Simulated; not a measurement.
Calculated with an electronic-structure code (gas phase, PBE0-D4/def2-TZVP geometries, no zero-point term in ΔE). CCSD(T)/CBS is the MP2 limit (def2-TZVPP, def2-QZVPP) plus CCSD(T) − MP2 in def2-TZVPP, frozen cores. Functionals use def2-TZVPP. def2 core potentials past Kr. For Cd outer-core shells are correlated without core-valence functions, which leaves a few kJ/mol of doubt a bond. Each species was taken in one conformer, which may not be the lowest.

Consider the ligand exchange at the Si–C bond: `FCNC[SiH3]` + `[OH][Cd][OH]` → `[OH][Cd][O][SiH3]` + `CNCF`.

```
        level  ΔE (kJ/mol)
         PBE0       -114.6
CCSD/def2-SVP       -130.0
```

**Question.** What does CCSD(T)/CBS give? (An estimate is asked.)

**Answer.** Computed: -120.2 kJ/mol. The listed levels differ from it by 5.6, -9.8 kJ/mol.

Largest T1 diagnostic among the species: 0.017.

From r2SCAN to r2SCAN0 (25 % exact exchange), in def2-TZVPP and without D4, ΔE moves by −4.7 kJ/mol. At CCSD(T), def2-SVP lies −7.3 kJ/mol from the extrapolated value and def2-TZVPP −4.8 kJ/mol. Leaving LDA and LC-ωPBE aside and taking each functional with its dispersion term where it has one, the values, not all of them listed here, spread over 31.5 kJ/mol, from BHLYP-D4 to revPBE-D4. LDA lies +4.0 kJ/mol from PBE without D4.

CCSD(T)/CBS has its own doubt, a few kJ/mol and more with outer-core shells, so smaller differences from it don't rank the levels.

Wall times of runs on species here (5 to 13 atoms): revPBE-D4/def2-TZVPP single point (4 runs), 0.35 to 4.8 s each; CCSD(T)/def2-TZVPP single point (4 runs), 11 s to 3.5 min each. They ran on 2 to 4 threads of various AMD EPYC and Arm Neoverse processors (where recorded). Some hosts were shared, so the times are rough. The program was a development build.
